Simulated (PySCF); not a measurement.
**Th⁵⁷⁺: ionisation energy**

Th⁵⁷⁺ [Ar] 3d10 4s2 4p3 [4p1/2^2 4p3/2^1, M_J = 3/2] → Th⁵⁸⁺ [Ar] 3d10 4s2 4p2 [4p1/2^2, M_J = 0], as a difference of total energies. Computed with PySCF 2.14 in an uncontracted even-tempered set (16 s from 9.6 bohr⁻², ratio 2.8; 14 p from 12 bohr⁻², ratio 2.8; 8 d from 22 bohr⁻², ratio 2.8; 4 f from 53 bohr⁻², ratio 3), with the two-component X2C-1e Hamiltonian. Correlated levels: [Ne] frozen; the 78 highest virtual spinors dropped. "Screened" scales the spin-orbit matrix elements by Boettger's factors to mimic the two-electron term; Breit and QED terms are absent.

| method | ionisation energy (eV) |
| --- | --- |
| GHF (spin-free) | 3669.4 |
| GMP2 (spin-free) | 3670.3 |
| GHF (screened spin-orbit) | 3584.0 |
| GMP2 (screened spin-orbit) | 3585.0 |

Breit and QED terms and the two-electron picture change are absent.

The spin-free rows relax to the high-spin LS determinant and lack the spin-orbit shift.

The labels give the starting determinants; with spin-orbit coupling the two ends relaxed to ⟨J²⟩ = 3.75, ⟨L²⟩ = 2.71, ⟨S²⟩ = 1.58 and ⟨J²⟩ = 0.00, ⟨L²⟩ = 1.43, ⟨S²⟩ = 1.43.

For comparison: 3593 ± 6 eV (theoretical estimate listed by NIST; NIST Atomic Spectra Database, ionization energies).
